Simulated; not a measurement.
Results of a calculation; reference values are marked as such.
Species: Fm59+. Configuration: [Kr] 4d5.

Level of theory: Dirac Kohn-Sham, LB94 model potential, spin-unpolarised, spherical densities, finite nucleus; open shells fill j = l - 1/2 first; Fermi nuclear charge, rms radius 5.89 fm (estimated from 0.836 A^(1/3) + 0.57 fm) (a radial shooting solver on a logarithmic mesh with Libxc functionals).

Energy parts (eV):
| part | energy |
|---|---|
| kinetic | 1148456.20 |
| electron-nucleus | -2173973.83 |
| Hartree | 162579.16 |
(The LB94 potential has no energy functional, so no total or exchange-correlation energy is given.)

Orbitals (lengths in bohr, moments of r in powers of bohr):
\begin{tabular}{lrrrr}
orbital & occ. & eigenvalue (eV) & <r^4> & small-component weight \\ \hline
1s1/2 & 2 & -145917.7 & 1.235e-07 & 1.55e-01 \\
2s1/2 & 2 & -30883.91 & 0.00001593 & 3.73e-02 \\
2p1/2 & 2 & -30045.12 & 8.796e-06 & 3.77e-02 \\
2p3/2 & 4 & -24152.96 & 0.00001945 & 3.06e-02 \\
3s1/2 & 2 & -10399.32 & 0.0005414 & 1.32e-02 \\
3p1/2 & 2 & -10011.71 & 0.0004476 & 1.32e-02 \\
3p3/2 & 4 & -8592.592 & 0.0007750 & 1.12e-02 \\
3d3/2 & 4 & -7989.912 & 0.0004733 & 1.10e-02 \\
3d5/2 & 6 & -7714.808 & 0.0005495 & 1.06e-02 \\
4s1/2 & 2 & -4812.817 & 0.008142 & 5.78e-03 \\
4p1/2 & 2 & -4637.371 & 0.007761 & 5.72e-03 \\
4p3/2 & 4 & -4169.652 & 0.01177 & 5.01e-03 \\
4d3/2 & 4 & -3901.296 & 0.01034 & 4.86e-03 \\
4d5/2 & 1 & -3809.842 & 0.01147 & 4.70e-03 \\
5s1/2 & 0 & -2776.989 & 0.06614 & 3.15e-03 \\
5p1/2 & 0 & -2691.766 & 0.06653 & 3.11e-03 \\
5p3/2 & 0 & -2484.054 & 0.09153 & 2.83e-03 \\
\end{tabular}

The highest occupied level is 4d5/2 at -3809.8 eV. Summed over all electrons, <r^2> = 1.449 bohr^2, which gives a Langevin (diamagnetic) susceptibility term of -1.15 x 10^-6 cm^3/mol. The density falls to 0.001 e/bohr^3 at r = 0.77 bohr.

The calculation behind this needed 0.18 s of wall time on one thread (processor not recorded).
